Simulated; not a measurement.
Spin states of OsN, started linear. Each multiplicity (6, 8) was relaxed separately, from its own PBE0/def2-TZVP with def2 ECPs geometry; that of the sextet:

```xyz
2

Os     0.0156     0.0012    -0.8624
N     -0.0156    -0.0012     0.8624
```

Charge 0. Energies are electronic, without zero-point terms. Runs at multiplicity 2, 4 are not shown (unconverged, doubtful or too high), so this orders the listed states alone. The multiplicity alone is fixed; the spatial state is the one that the search reached.

Problem. Which multiplicity is lowest with frozen-core CCSD(T)/def2-TZVP with def2 ECPs (unrestricted), and by how much?

Solution. Sextet < octet. The sextet lies lowest; the octet follows 73.1 kcal/mol above it.

| state | ΔE (kcal/mol) | <S²> of the reference | point group | bonding | Hessian |
|---|---|---|---|---|---|
| sextet | 0.0 | 8.85 | C∞v | same bonds | minimum |
| octet | 73.1 | 15.78 | C∞v | same bonds | minimum |

- sextet: Distances (Å): Os1–N2 1.731.
- octet: Bond lengths (Å): Os1–N2 2.287.

Frozen orbitals beyond the core potentials: 1. Spin–orbit coupling is left out, which matters for heavy atoms.
sextet: <S²> of the reference determinant is 8.85 against 8.75 for a pure state.
sextet: The T1 diagnostic is 0.057, a warning sign for a single-reference method.
